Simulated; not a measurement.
Computed with an electronic-structure code on PBE0-D4/def2-TZVP structures; ΔE is electronic, products minus reactants. CCSD(T)/CBS is the MP2 limit (def2-TZVPP, def2-QZVPP) plus CCSD(T) − MP2 in def2-TZVPP, frozen cores. DFT in def2-TZVPP. For Ge outer-core shells are correlated without core-valence functions, which leaves a few kJ/mol of doubt a bond. Scalar relativity is left out up to krypton. Each species was taken in one conformer, which may not be the lowest.

Consider the ligand exchange at the Si–O bond: `OC(F)O[SiH3]` + `[OH][Ge]([F])([F])[F]` → `[F][Ge]([F])([F])[O][SiH3]` + `OC(O)F`.

`OC(F)O[SiH3]`:

Cartesian coordinates in Å:
```
O 1.207 -1.697 0.981
C 0.150 -0.926 0.635
F -0.246 -0.141 1.708
O 0.471 -0.089 -0.400
Si -0.516 1.136 -0.946
H 1.993 -1.137 0.991
H -0.694 -1.582 0.406
H -1.915 0.643 -1.026
H -0.452 2.320 -0.059
H 0.003 1.472 -2.291
```

`[OH][Ge]([F])([F])[F]`:

```xyz
6

O    -0.099    0.638   -1.243
Ge    0.190   -0.109    0.288
F     1.839    0.050    0.646
F    -0.707    0.604    1.548
F    -0.209   -1.765    0.297
H    -1.014    0.583   -1.536
```

`[F][Ge]([F])([F])[O][SiH3]`:

Cartesian coordinates in Å:
```
F -1.615 -0.306 -2.280
Ge -0.256 -0.697 -1.340
F -0.604 -2.126 -0.481
F 1.025 -1.024 -2.405
O 0.143 0.589 -0.283
Si 0.292 0.830 1.351
H 1.332 -0.075 1.897
H -1.006 0.562 2.016
H 0.687 2.245 1.526
```

`OC(O)F`:

Z-matrix (Å, degrees):
```
C
O 1 1.368
F 1 1.359 2 110.7
O 1 1.380 2 113.2 3 -117.0
H 1 1.095 2 106.9 3 117.6
H 2 0.966 1 107.6 3 63.9
H 4 0.962 1 107.9 2 -60.7
```

CCSD(T)/CBS gives -2.4 kcal/mol.

(1) Another level gave -3.0 kcal/mol. Which?
A. LC-ωPBE/def2-TZVPP
B. HF/def2-TZVPP
C. BHLYP-D4/def2-TZVPP
D. PBE/def2-TZVPP

Largest T1 diagnostic among the species: 0.012.

## Answers

(1) C. BHLYP-D4 -3.0, LC-ωPBE -1.7, PBE -0.8, HF/def2-TZVPP -4.0 kcal/mol.

Leaving LDA and LC-ωPBE aside and taking each functional with its dispersion term where it has one, the values, not all of them listed here, spread over 2.3 kcal/mol, from BHLYP-D4 to revPBE-D4. From PBE to PBE0 (25 % exact exchange), in def2-TZVPP and without D4, ΔE moves by −0.9 kcal/mol. In def2-TZVPP, CCSD(T) changes the Hartree–Fock value by +1.7 kcal/mol (the triples alone add +0.4 kcal/mol) and MP2 changes it by +1.9 kcal/mol.

CCSD(T)/CBS has its own doubt, a few kJ/mol and more with outer-core shells, so smaller differences from it don't rank the levels.

Wall-clock times of runs on species here (6 to 10 atoms): revPBE-D4/def2-TZVPP single point (4 runs), 1.3 to 2.5 s each; LC-wPBE/def2-TZVPP single point (4 runs), 1.5 to 3.8 s each; PBE0-D4/def2-TZVPP single point (4 runs), 1.8 to 4 s each; MP2/def2-QZVPP single point (4 runs), 10 to 32 s each; PBE0-D4/def2-TZVP relaxation (4 runs), 15 s to 4.6 min each; CCSD(T)/def2-TZVPP single point (4 runs), 44 s to 7.6 min each. They ran on 2 to 4 threads of Arm Neoverse V1 or Arm Neoverse V2. The hosts were shared, and the program was a development build.
